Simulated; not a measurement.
Reaction (formal exchange of groups at a Te–C bond): `[TeH]C1[O][AlH][SiH2]1` + `C=CC` → `C=C(C)[TeH]` + `C1[O][AlH][SiH2]1`

Program: an electronic-structure code. Geometries: PBE0-D4/def2-TZVP. ΔE: electronic, gas phase. CBS: MP2 limit from def2 TZ/QZ plus the TZ coupled-cluster correction, frozen cores. DFT in def2-TZVPP. def2 core potentials past Kr. For Te outer-core shells are correlated without core-valence functions, which leaves a few kJ/mol of doubt a bond.

```csv
level,ΔE (kJ/mol)
r2SCAN-D4,5.8
ωB97M-V,5.5
PBE,5.5
r2SCAN,5.4
```

Task: What does CCSD(T)/CBS give? (Estimate.)

Result: The calculation gave: +8.4 kJ/mol. The listed levels differ from it by -2.6, -2.9, -2.9, -3.0 kJ/mol.

Largest T1 diagnostic among the species: 0.016.

CCSD(T)/CBS has its own doubt, a few kJ/mol and more with outer-core shells, so smaller differences from it don't rank the levels.

Wall-clock times of runs on species here: CCSD(T)/def2-TZVPP single point (4 runs), 11 s to 5 min each. They ran on 2 to 4 threads of various Arm Neoverse and Intel Xeon processors (where recorded). Some shared hosts; development build.
